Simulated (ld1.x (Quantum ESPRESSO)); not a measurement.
Building the PAW potential for Cr (Z = 24) (BP86, fully relativistic).

ld1.x (Quantum ESPRESSO) 7.5 was run on this input:

```
&input
   title='Cr', zed=24., rel=2, dft='BP', iswitch=3,
   config='[Ar] 3d5 4s0 4p0', rel_dist='average',
   nld=5, rlderiv=2.25, eminld=-6.0, emaxld=5.0, deld=0.02
 /
 &inputp
   pseudotype=3, lpaw=.true., tm=.true., lloc=-1, rcloc=1.70,
   nlcc=.true., new_core_ps=.true.,
   which_augfun='BESSEL', rmatch_augfun=1.35,
   file_pseudopw='Cr.UPF', file_wfcaegen='ae.wfc', file_wfcncgen='nc.wfc', file_beta='beta', file_chi='chi', file_wfcusgen='us.wfc'
 /
6
4S  1  0   0.00   0.00  1.65  2.05  0.0
4S  1  0   0.00  -0.10  1.65  2.05  0.0
3P  2  1   6.00   0.00  1.30  1.45  0.0
4P  3  1   0.00   0.00  1.30  1.45  0.0
3D  3  2   5.00   0.00  1.45  1.85  0.0
3D  3  2   0.00   1.10  1.45  1.85  0.0
 &test
   configts(1)='3p6 3d5 4s0 4p0'
 /
```

Command:

```bash
ld1.x < Cr.in > Cr.out
```

Resulting log (shortened: banner, matrices, multipoles, cross overlaps and the repeated all-electron block are left out):

```
Program LD1 v.7.5
     --------------------------- All-electron run ----------------------------

     Cr
     dirac relativistic calculation

     atomic number is 24.00
     dft =BP   lsd =0 sic =0 latt =0  beta=0.20 tr2=1.0E-14
     Exchange-correlation= BP
                           (   1   1   1   1   0   0   0)
     mesh =1183 r(mesh) =  99.18097 a.u. xmin = -7.00 dx = 0.01250
     1 Ry =  13.60569312 eV, c = 137.03599908

     n l j   nl                  e(Ry)          e(Ha)          e(eV)
     Spin orbit split results
     1 0 0.5 1S 1( 2.00)      -432.8464      -216.4232     -5889.1753
     2 0 0.5 2S 1( 2.00)       -49.5469       -24.7734      -674.1193
     2 1 0.5 2P 1( 2.00)       -42.1473       -21.0736      -573.4432
     2 1 1.5 2P 1( 4.00)       -41.5111       -20.7556      -564.7877
     3 0 0.5 3S 1( 2.00)        -5.9568        -2.9784       -81.0460
     3 1 0.5 3P 1( 2.00)        -3.9123        -1.9561       -53.2290
     3 1 1.5 3P 1( 4.00)        -3.8378        -1.9189       -52.2154
     3 2 1.5 3D 1( 2.00)        -0.7387        -0.3693       -10.0502
     3 2 2.5 3D 1( 3.00)        -0.7328        -0.3664        -9.9700
     4 0 0.5 4S 1( 0.00)        -0.7379        -0.3689       -10.0395
     4 1 0.5 4P 1( 0.00)        -0.4421        -0.2210        -6.0144
     4 1 1.5 4P 1( 0.00)        -0.4380        -0.2190        -5.9600
     Averaged results
     1 0     1S 1( 2.00)      -432.8464      -216.4232     -5889.1753
     2 0     2S 1( 2.00)       -49.5469       -24.7734      -674.1193
     2 1     2P 1( 6.00)       -41.7232       -20.8616      -567.6729
     3 0     3S 1( 2.00)        -5.9568        -2.9784       -81.0460
     3 1     3P 1( 6.00)        -3.8626        -1.9313       -52.5533
     3 2     3D 1( 5.00)        -0.7351        -0.3676       -10.0021
     4 0     4S 1( 0.00)        -0.7379        -0.3689       -10.0395
     4 1     4P 1( 0.00)        -0.4394        -0.2197        -5.9781

     final scf error:  8.5E-15 reached in  27 iterations

     Etot =   -2101.345402 Ry,   -1050.672701 Ha,  -28590.260679 eV

     Ekin =    2126.016209 Ry,    1063.008104 Ha,   28925.924111 eV
     Encl =   -5005.809979 Ry,   -2502.904990 Ha,  -68107.514407 eV
     Eh   =     876.264699 Ry,     438.132349 Ha,   11922.188588 eV
     Exc  =     -97.816330 Ry,     -48.908165 Ha,   -1330.858971 eV

     normalization and overlap integrals

     s(1S/1S) =  1.000000  <r> =   0.0635  <r2> =    0.0054  r(max) =   0.0417
     s(2S/2S) =  1.000000  <r> =   0.2929  <r2> =    0.1014  r(max) =   0.2428
     s(2P/2P) =  1.000000  <r> =   0.2579  <r2> =    0.0820  r(max) =   0.1963
     s(2P/2P) =  1.000000  <r> =   0.2607  <r2> =    0.0837  r(max) =   0.1988
     s(3S/3S) =  1.000000  <r> =   0.9031  <r2> =    0.9431  r(max) =   0.7764
     s(3P/3P) =  1.000000  <r> =   0.9620  <r2> =    1.0947  r(max) =   0.7961
     s(3P/3P) =  1.000000  <r> =   0.9712  <r2> =    1.1158  r(max) =   0.7961
     s(3D/3D) =  1.000000  <r> =   1.4088  <r2> =    2.6976  r(max) =   0.8369
     s(3D/3D) =  1.000000  <r> =   1.4161  <r2> =    2.7266  r(max) =   0.8474
     s(4S/4S) =  1.000000  <r> =   3.0311  <r2> =   10.5110  r(max) =   2.5778
     s(4P/4P) =  1.000000  <r> =   3.8630  <r2> =   17.2569  r(max) =   3.1882
     s(4P/4P) =  1.000000  <r> =   3.8921  <r2> =   17.5137  r(max) =   3.2283

     ------------------------ End of All-electron run ------------------------

     --------------------- Generating PAW atomic setup --------------------

      Generating local potential from pseudized AE potential:
      Matching radius rcloc =   1.7000

      Local pseudo, rcloc= 1.685 Estimated cut-off energy=     8.42 Ry

      Computing core charge for nlcc:

       r > 0.46 : true rho core
      Core charge pseudized with two Bessel functions
      Integrated core pseudo-charge :   8.15

     Fully relativistic calculation: |psi|^2

     Wfc 4S LC norm =  0.99996978 SC norm =  0.00002699 missing  0.00000322
     Speed at rcutus      0.616 a.u.,  v/c =  0.004494,  (v/c)^2 =  0.00002020

     Wfc 3P LC norm =  0.99975822 SC norm =  0.00024171 missing  0.00000007
     Speed at rcutus      0.346 a.u.,  v/c =  0.002522,  (v/c)^2 = -0.00000636

     Wfc 3P LC norm =  0.99976189 SC norm =  0.00023789 missing  0.00000022
     Speed at rcutus      0.310 a.u.,  v/c =  0.002263,  (v/c)^2 = -0.00000512

     Wfc 4P LC norm =  0.99998089 SC norm =  0.00001830 missing  0.00000081
     Speed at rcutus      0.222 a.u.,  v/c =  0.001621,  (v/c)^2 =  0.00000263

     Wfc 4P LC norm =  0.99998110 SC norm =  0.00001409 missing  0.00000480
     Speed at rcutus      0.208 a.u.,  v/c =  0.001521,  (v/c)^2 =  0.00000231

     Wfc 3D LC norm =  0.99987002 SC norm =  0.00012995 missing  0.00000002
     Speed at rcutus      0.645 a.u.,  v/c =  0.004708,  (v/c)^2 =  0.00002216

     Wfc 3D LC norm =  0.99987099 SC norm =  0.00012583 missing  0.00000317
     Speed at rcutus      0.648 a.u.,  v/c =  0.004729,  (v/c)^2 =  0.00002236
      Wfc-us  4S rcutus= 2.058  Estimated cut-off energy=    28.24 Ry
      Wfc-us  4S rcutus= 2.058  Estimated cut-off energy=    10.31 Ry
      Wfc-us  3P rcutus= 1.451  Estimated cut-off energy=    39.43 Ry
      Wfc-us  3P rcutus= 1.451  Estimated cut-off energy=    39.37 Ry
      Wfc-us  4P rcutus= 1.451  Estimated cut-off energy=    71.57 Ry
      Wfc-us  4P rcutus= 1.451  Estimated cut-off energy=    71.07 Ry
      Wfc-us  3D rcutus= 1.863  Estimated cut-off energy=    33.28 Ry
      Wfc-us  3D rcutus= 1.863  Estimated cut-off energy=    33.27 Ry
      Wfc-us  3D rcutus= 1.863  Estimated cut-off energy=    60.87 Ry
      Wfc-us  3D rcutus= 1.863  Estimated cut-off energy=    60.81 Ry

     Required augmentation: BESSEL   radius:    1.350000
     Suggested rho cutoff for augmentation:  53.47 Ry

     Estimated PAW energy = -198.112576 Ryd

     ------------------- End of pseudopotential generation -------------------

     Computing logarithmic derivative in   2.26079

       Warning: n=1, l=0 expected 0 nodes, found 1
       Setting wfc to zero for this iteration
       (This warning will only be printed once per wavefunction)

       Zero norm: self consistency problem; state:  5 (l=  0, j=0.5)
     Computing logarithmic derivative in   2.26079
     Computing the partial wave expansion
     R is outside the sphere for l=    0 j= 0.50
     R is outside the sphere for l=    0 j= 0.50
     R is outside the sphere for l=    1 j= 0.50
     R is outside the sphere for l=    1 j= 0.50
     R is outside the sphere for l=    1 j= 1.50
     R is outside the sphere for l=    1 j= 1.50
     R is outside the sphere for l=    2 j= 1.50
     R is outside the sphere for l=    2 j= 1.50
     R is outside the sphere for l=    2 j= 2.50
     R is outside the sphere for l=    2 j= 2.50

     ---------------------- Testing the pseudopotential ----------------------

     Cr
     dirac relativistic calculation

     atomic number is 24.00   valence charge is 12.00
     dft = SLA  PZ   B88  P86   lsd =0 sic =0 latt =0  beta=0.20 tr2=1.0E-14
     mesh =1183 r(mesh) =  99.18097 xmin = -7.00 dx = 0.01250

     n l  j  nl             e AE (Ry)       e PS (Ry)    De AE-PS (Ry)
     2 1 0.5 3P   1( 2.00)       -3.91226       -3.91226       -0.00000
     2 1 1.5 3P   1( 4.00)       -3.83776       -3.83776        0.00000
     3 2 1.5 3D   1( 2.00)       -0.73868       -0.73868       -0.00000
     3 2 2.5 3D   1( 3.00)       -0.73278       -0.73278        0.00000
     1 0 0.5 4S   1( 0.00)       -0.73789       -0.73789        0.00000
     3 1 0.5 4P   1( 0.00)       -0.44205       -0.44204       -0.00001
     3 1 1.5 4P   1( 0.00)       -0.43805       -0.43805       -0.00000

     eps = 6.5E-15  iter =  4

     Etot =   -2101.345402 Ry,   -1050.672701 Ha,  -28590.260679 eV
     Etotps =  -198.112575 Ry,     -99.056287 Ha,   -2695.458897 eV

     Ekin =     157.144869 Ry,      78.572435 Ha,    2138.064868 eV
     Encl =    -354.596242 Ry,    -177.298121 Ha,   -4824.527649 eV
     Ehrt =      97.155146 Ry,      48.577573 Ha,    1321.863104 eV
     Ecxc =     -97.816349 Ry,     -48.908174 Ha,   -1330.859220 eV
     (Ecc =     -29.224364 Ry,     -14.612182 Ha,    -397.617730 eV)

     ---------------------- End of pseudopotential test ----------------------
```

Generation and configuration tests took about 6 s on one core of a shared server CPU.

Transferability test of the new file with ld1.x, input:

```
&input
   title='Cr', zed=24., rel=2, dft='BP', iswitch=2,
   config='[Ar] 3d5 4s0 4p0', rel_dist='average'
 /
 &test
   file_pseudo='Cr.UPF', nconf=8,
   configts(1)='3p6 3d5 4s0 4p0',
   configts(2)='3p6 3d5 4s1 4p0',
   configts(3)='3p6 3d4 4s0 4p0',
   configts(4)='3p6 3d3 4s0 4p0',
   configts(5)='3p6 3d4 4s1 4p1',
   configts(6)='3p6 3d2 4s0 4p0',
   configts(7)='3p6 3d6 4s0 4p0',
   configts(8)='3p6 3d5.5 4s0.5 4p0'
 /
```

```bash
ld1.x < Cr.test.in > Cr.test.out
```

Pseudopotential blocks of its output, shortened (energy terms left out; the distinct warnings before each block abridged to one line each):

```
     Warning: n=1, l=0 expected 0 nodes, found 1
     ---------------------- Testing the pseudopotential ----------------------

     n l  j  nl             e AE (Ry)       e PS (Ry)    De AE-PS (Ry)
     2 1 0.5 3P   1( 2.00)       -3.91226       -3.91226       -0.00000
     2 1 1.5 3P   1( 4.00)       -3.83776       -3.83776        0.00000
     3 2 1.5 3D   1( 2.00)       -0.73868       -0.73868       -0.00000
     3 2 2.5 3D   1( 3.00)       -0.73278       -0.73278        0.00000
     1 0 0.5 4S   1( 0.00)       -0.73789       -0.73789        0.00000
     3 1 0.5 4P   1( 0.00)       -0.44205       -0.44204       -0.00001
     3 1 1.5 4P   1( 0.00)       -0.43805       -0.43805       -0.00000

     eps = 6.4E-15  iter =  4

     Etot =   -2101.345402 Ry,   -1050.672701 Ha,  -28590.260679 eV
     Etotps =  -198.112575 Ry,     -99.056287 Ha,   -2695.458897 eV

     ---------------------- End of pseudopotential test ----------------------

          ---------------------- Testing the pseudopotential ----------------------

     n l  j  nl             e AE (Ry)       e PS (Ry)    De AE-PS (Ry)
     2 1 0.5 3P   1( 2.00)       -3.39784       -3.65999        0.26215  !
     2 1 1.5 3P   1( 4.00)       -3.32294       -3.58548        0.26254  !
     3 2 1.5 3D   1( 2.00)       -0.22895       -0.48733        0.25837  !
     3 2 2.5 3D   1( 3.00)       -0.22327       -0.48145        0.25818  !
     1 0 0.5 4S   1( 1.00)       -0.30762       -0.10937       -0.19825  !
     3 1 0.5 4P   1( 0.00)       -0.08111       -0.05398       -0.02713  !
     3 1 1.5 4P   1( 0.00)       -0.07912       -0.05305       -0.02607  !

     eps = 7.6E-15  iter = 38

     Etot =   -2101.865550 Ry,   -1050.932775 Ha,  -28597.337664 eV
     Etotps =  -198.293000 Ry,     -99.146500 Ha,   -2697.913713 eV
     dEtot_ae =      -0.520149 Ry
     dEtot_ps =      -0.180426 Ry,   Delta E=      -0.339723 Ry

     ---------------------- End of pseudopotential test ----------------------

          ---------------------- Testing the pseudopotential ----------------------

     n l  j  nl             e AE (Ry)       e PS (Ry)    De AE-PS (Ry)
     2 1 0.5 3P   1( 2.00)       -4.93783       -4.94175        0.00392
     2 1 1.5 3P   1( 4.00)       -4.86181       -4.86568        0.00387
     3 2 1.5 3D   1( 1.60)       -1.68895       -1.69195        0.00300
     3 2 2.5 3D   1( 2.40)       -1.68196       -1.68495        0.00299
     1 0 0.5 4S   1( 0.00)       -1.35685       -1.35718        0.00034
     3 1 0.5 4P   1( 0.00)       -0.97344       -0.97331       -0.00013
     3 1 1.5 4P   1( 0.00)       -0.96643       -0.96630       -0.00012

     eps = 5.8E-15  iter = 13

     Etot =   -2100.158572 Ry,   -1050.079286 Ha,  -28574.113040 eV
     Etotps =  -196.924710 Ry,     -98.462355 Ha,   -2679.297167 eV
     dEtot_ae =       1.186830 Ry
     dEtot_ps =       1.187865 Ry,   Delta E=      -0.001036 Ry

     ---------------------- End of pseudopotential test ----------------------

          ---------------------- Testing the pseudopotential ----------------------

     n l  j  nl             e AE (Ry)       e PS (Ry)    De AE-PS (Ry)
     2 1 0.5 3P   1( 2.00)       -6.20938       -6.22557        0.01618  !
     2 1 1.5 3P   1( 4.00)       -6.13062       -6.14662        0.01600  !
     3 2 1.5 3D   1( 1.20)       -2.88308       -2.89686        0.01378  !
     3 2 2.5 3D   1( 1.80)       -2.87494       -2.88867        0.01373  !
     1 0 0.5 4S   1( 0.00)       -2.09779       -2.09779        0.00000
     3 1 0.5 4P   1( 0.00)       -1.63542       -1.63714        0.00172
     3 1 1.5 4P   1( 0.00)       -1.62511       -1.62679        0.00168

     eps = 8.4E-15  iter = 16

     Etot =   -2097.894922 Ry,   -1048.947461 Ha,  -28543.314511 eV
     Etotps =  -194.653473 Ry,     -97.326736 Ha,   -2648.395415 eV
     dEtot_ae =       3.450480 Ry
     dEtot_ps =       3.459102 Ry,   Delta E=      -0.008622 Ry

     ---------------------- End of pseudopotential test ----------------------

          Warning: convergence not achieved
     Warning: n=2, l=1 expected 0 nodes, found 1
     Warning: n=3, l=2 expected 0 nodes, found 1
     ---------------------- Testing the pseudopotential ----------------------

     n l  j  nl             e AE (Ry)       e PS (Ry)    De AE-PS (Ry)
     2 1 0.5 3P   1( 2.00)       -3.78981       -4.16768        0.37787  !
     2 1 1.5 3P   1( 4.00)       -3.71364       -4.09149        0.37785  !
     3 2 1.5 3D   1( 1.60)       -0.56055       -0.93359        0.37304  !
     3 2 2.5 3D   1( 2.40)       -0.55389       -0.92682        0.37293  !
     1 0 0.5 4S   1( 1.00)       -0.43924       -0.75320        0.31396  !
     3 1 0.5 4P   1( 0.33)       -0.16682       -0.06572       -0.10111  !
     3 1 1.5 4P   1( 0.67)       -0.16374       -0.06047       -0.10327  !

     eps = 3.9E-05  iter =201

     Etot =   -2101.606686 Ry,   -1050.803343 Ha,  -28593.815640 eV
     Etotps =  -198.131897 Ry,     -99.065948 Ha,   -2695.721783 eV
     dEtot_ae =      -0.261285 Ry
     dEtot_ps =      -0.019322 Ry,   Delta E=      -0.241963 Ry

     ---------------------- End of pseudopotential test ----------------------

          ---------------------- Testing the pseudopotential ----------------------

     n l  j  nl             e AE (Ry)       e PS (Ry)    De AE-PS (Ry)
     2 1 0.5 3P   1( 2.00)       -7.66283       -7.70105        0.03822  !
     2 1 1.5 3P   1( 4.00)       -7.58033       -7.61817        0.03784  !
     3 2 1.5 3D   1( 0.80)       -4.27128       -4.30583        0.03454  !
     3 2 2.5 3D   1( 1.20)       -4.26193       -4.29636        0.03443  !
     1 0 0.5 4S   1( 0.00)       -2.94374       -2.94374        0.00000
     3 1 0.5 4P   1( 0.00)       -2.41136       -2.41967        0.00831  !
     3 1 1.5 4P   1( 0.00)       -2.39759       -2.40572        0.00813  !

     eps = 4.2E-15  iter = 40

     Etot =   -2094.337696 Ry,   -1047.168848 Ha,  -28494.915981 eV
     Etotps =  -191.072956 Ry,     -95.536478 Ha,   -2599.680007 eV
     dEtot_ae =       7.007706 Ry
     dEtot_ps =       7.039619 Ry,   Delta E=      -0.031912 Ry

     ---------------------- End of pseudopotential test ----------------------

          ---------------------- Testing the pseudopotential ----------------------

     n l  j  nl             e AE (Ry)       e PS (Ry)    De AE-PS (Ry)
     2 1 0.5 3P   1( 2.00)       -3.24017       -3.24013       -0.00004
     2 1 1.5 3P   1( 4.00)       -3.16600       -3.16596       -0.00004
     3 2 1.5 3D   1( 2.40)       -0.11202       -0.11201       -0.00001
     3 2 2.5 3D   1( 3.60)       -0.10709       -0.10708       -0.00000
     1 0 0.5 4S   1( 0.00)       -0.27476       -0.27476        0.00000
     3 1 0.5 4P   1( 0.00)       -0.07113       -0.07122        0.00009
     3 1 1.5 4P   1( 0.00)       -0.06961       -0.06969        0.00009

     eps = 2.5E-15  iter = 22

     Etot =   -2101.736182 Ry,   -1050.868091 Ha,  -28595.577515 eV
     Etotps =  -198.503296 Ry,     -99.251648 Ha,   -2700.774925 eV
     dEtot_ae =      -0.390780 Ry
     dEtot_ps =      -0.390721 Ry,   Delta E=      -0.000059 Ry

     ---------------------- End of pseudopotential test ----------------------

          BEWARE! Errors in PS-KS equations
     ---------------------- Testing the pseudopotential ----------------------

     n l  j  nl             e AE (Ry)       e PS (Ry)    De AE-PS (Ry)
     2 1 0.5 3P   1( 2.00)       -3.30389       -3.52326        0.21937  !
     2 1 1.5 3P   1( 4.00)       -3.22940       -3.44906        0.21965  !
     3 2 1.5 3D   1( 2.20)       -0.15737       -0.37834        0.22097  !
     3 2 2.5 3D   1( 3.30)       -0.15208       -0.37295        0.22087  !
     1 0 0.5 4S   1( 0.50)       -0.28630       -0.28630        0.00000
     3 1 0.5 4P   1( 0.00)       -0.07245       -0.05547       -0.01698  !
     3 1 1.5 4P   1( 0.00)       -0.07072       -0.05508       -0.01564  !

     eps = 1.7E-16  iter = 23

     Etot =   -2101.811246 Ry,   -1050.905623 Ha,  -28596.598816 eV
     Etotps =  -198.529679 Ry,     -99.264839 Ha,   -2701.133887 eV
     dEtot_ae =      -0.465844 Ry
     dEtot_ps =      -0.417104 Ry,   Delta E=      -0.048740 Ry

     ---------------------- End of pseudopotential test ----------------------
```
